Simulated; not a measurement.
## Molecular dynamics of H

Input file:

```yaml
accuracy: low
crystal:
  lattice:
    - [6.16224, 0.0, 0.0]
    - [0.0, 6.16224, 0.0]
    - [0.0, 0.0, 6.16224]
  atoms:
    - { symbol: H, position: [0.21720547, 0.19320735, 0.84258146] }
    - { symbol: H, position: [0.22677541, 0.17647166, 0.72371939] }
    - { symbol: H, position: [0.55089137, 0.87949285, 0.2730708] }
    - { symbol: H, position: [0.55393989, 0.84158639, 0.15789727] }
    - { symbol: H, position: [0.15688498, 0.15493179, 0.29069964] }
    - { symbol: H, position: [0.10557297, 0.11684615, 0.18778033] }
    - { symbol: H, position: [0.74600853, 0.78929473, 0.85603419] }
    - { symbol: H, position: [0.79195848, 0.8286914, 0.75086585] }
    - { symbol: H, position: [0.12656506, 0.67422174, 0.48741317] }
    - { symbol: H, position: [0.22275236, 0.70766472, 0.42110371] }
    - { symbol: H, position: [0.63020662, 0.3033786, 0.79412656] }
    - { symbol: H, position: [0.56353556, 0.24259513, 0.87415094] }
basis:
  ecutwfc: 420.0
kpoints:
  mp_grid: { grid: [1, 1, 1] }
hamiltonian:
  xc: pbe
  dispersion: d3bj
scf:
  occupations: { method: fermi_dirac, width: 0.02 }
  lower_state_search: "off"
md:
  timestep: 0.5
  n_steps: 300
  ensemble: nvt_langevin
  temperature: 1500.0
  initial_velocities: maxwell_boltzmann
  seed: 952183
  friction: 0.02
```

Command:

```bash
$ dft run input.yaml --threads 1 --pin off --max-ram 3072MiB --backend cpu --events-out ev --progress --plain --runs-dir out
```

It starts from a partly relaxed structure (largest force component 0.16 eV/Å).

Output, in part (step lines):

```
md step     0: t =     0.00 fs  T =  1375.0 K  F+E_penalty+E_count = -190.42701230 eV  E_kin = 2.132790 eV  (6 SCF iters)
md step     1: t =     0.50 fs  T =  1419.5 K  F+E_penalty+E_count = -190.35600303 eV  E_kin = 2.201769 eV  (6 SCF iters)
md step     2: t =     1.00 fs  T =  1305.9 K  F+E_penalty+E_count = -190.20340726 eV  E_kin = 2.025685 eV  (6 SCF iters)
md step     3: t =     1.50 fs  T =  1243.9 K  F+E_penalty+E_count = -190.10445642 eV  E_kin = 1.929393 eV  (6 SCF iters)
md step     4: t =     2.00 fs  T =  1261.7 K  F+E_penalty+E_count = -190.11746852 eV  E_kin = 1.956996 eV  (6 SCF iters)
md step     5: t =     2.50 fs  T =  1424.7 K  F+E_penalty+E_count = -190.17742802 eV  E_kin = 2.209812 eV  (5 SCF iters)
md step     6: t =     3.00 fs  T =  1355.0 K  F+E_penalty+E_count = -190.20308327 eV  E_kin = 2.101822 eV  (5 SCF iters)
md step     7: t =     3.50 fs  T =  1503.1 K  F+E_penalty+E_count = -190.16871724 eV  E_kin = 2.331520 eV  (5 SCF iters)
[... lines left out ...]
md step   298: t =   149.00 fs  T =  1290.6 K  F+E_penalty+E_count = -190.14883180 eV  E_kin = 2.001927 eV  (5 SCF iters)
md step   299: t =   149.50 fs  T =  1448.3 K  F+E_penalty+E_count = -190.24077960 eV  E_kin = 2.246445 eV  (5 SCF iters)
md step   300: t =   150.00 fs  T =  1473.3 K  F+E_penalty+E_count = -190.37959221 eV  E_kin = 2.285272 eV  (6 SCF iters)
```

The steps, from the saved trajectory:

```json
{"time (fs)": "0.0", "T (K)": "1375", "potential energy less start (eV)": "0.000"}
{"time (fs)": "5.0", "T (K)": "1312", "potential energy less start (eV)": "0.531"}
{"time (fs)": "10.0", "T (K)": "1532", "potential energy less start (eV)": "0.416"}
{"time (fs)": "15.0", "T (K)": "1661", "potential energy less start (eV)": "0.739"}
{"time (fs)": "20.0", "T (K)": "1737", "potential energy less start (eV)": "0.277"}
{"time (fs)": "25.0", "T (K)": "1673", "potential energy less start (eV)": "0.221"}
{"time (fs)": "30.0", "T (K)": "1157", "potential energy less start (eV)": "0.616"}
{"time (fs)": "35.0", "T (K)": "1215", "potential energy less start (eV)": "0.756"}
{"time (fs)": "40.0", "T (K)": "1271", "potential energy less start (eV)": "0.565"}
{"time (fs)": "45.0", "T (K)": "1371", "potential energy less start (eV)": "0.367"}
{"time (fs)": "50.0", "T (K)": "1519", "potential energy less start (eV)": "0.440"}
{"time (fs)": "55.0", "T (K)": "1749", "potential energy less start (eV)": "0.454"}
{"time (fs)": "60.0", "T (K)": "1818", "potential energy less start (eV)": "0.707"}
{"time (fs)": "65.0", "T (K)": "2080", "potential energy less start (eV)": "0.572"}
{"time (fs)": "70.0", "T (K)": "1930", "potential energy less start (eV)": "0.889"}
{"time (fs)": "75.0", "T (K)": "2155", "potential energy less start (eV)": "0.236"}
{"time (fs)": "80.0", "T (K)": "1816", "potential energy less start (eV)": "0.305"}
{"time (fs)": "85.0", "T (K)": "1961", "potential energy less start (eV)": "0.537"}
{"time (fs)": "90.0", "T (K)": "1818", "potential energy less start (eV)": "0.847"}
{"time (fs)": "95.0", "T (K)": "1909", "potential energy less start (eV)": "0.466"}
{"time (fs)": "100.0", "T (K)": "1648", "potential energy less start (eV)": "0.374"}
{"time (fs)": "105.0", "T (K)": "1599", "potential energy less start (eV)": "0.237"}
{"time (fs)": "110.0", "T (K)": "1589", "potential energy less start (eV)": "0.237"}
{"time (fs)": "115.0", "T (K)": "1098", "potential energy less start (eV)": "0.645"}
{"time (fs)": "120.0", "T (K)": "1295", "potential energy less start (eV)": "0.242"}
{"time (fs)": "125.0", "T (K)": "1069", "potential energy less start (eV)": "0.374"}
{"time (fs)": "130.0", "T (K)": "1032", "potential energy less start (eV)": "0.379"}
{"time (fs)": "135.0", "T (K)": "1313", "potential energy less start (eV)": "0.085"}
{"time (fs)": "140.0", "T (K)": "1265", "potential energy less start (eV)": "0.218"}
{"time (fs)": "145.0", "T (K)": "1423", "potential energy less start (eV)": "0.317"}
{"time (fs)": "150.0", "T (K)": "1473", "potential energy less start (eV)": "0.047"}
```

All steps were run. A run of 0.15 ps of so small a system gives no equilibrium averages. Limits of this set-up: coarse k mesh, low accuracy level.

Mean squared displacements from the first frame to the last, about the centre of mass: H 11.19 Å².

Last frame:

```xyz
12
Lattice="6.1622 0.0000 0.0000 0.0000 6.1622 0.0000 0.0000 0.0000 6.1622" Properties=species:S:1:pos:R:3
H 2.573 -3.443 4.657
H 2.162 -3.930 4.970
H 3.675 5.718 2.997
H 3.502 5.671 2.221
H 0.290 1.408 3.095
H -0.283 1.085 2.880
H 7.008 6.483 6.482
H 7.696 6.421 6.907
H -2.723 2.627 2.086
H -3.066 2.563 1.431
H 4.703 3.881 4.232
H 5.200 3.943 4.777
```

Time of the run: 120 s on 1 thread of Intel(R) Xeon(R) Platinum 8488C (Sapphire Rapids), on a shared host, peak memory 0.34 GiB.
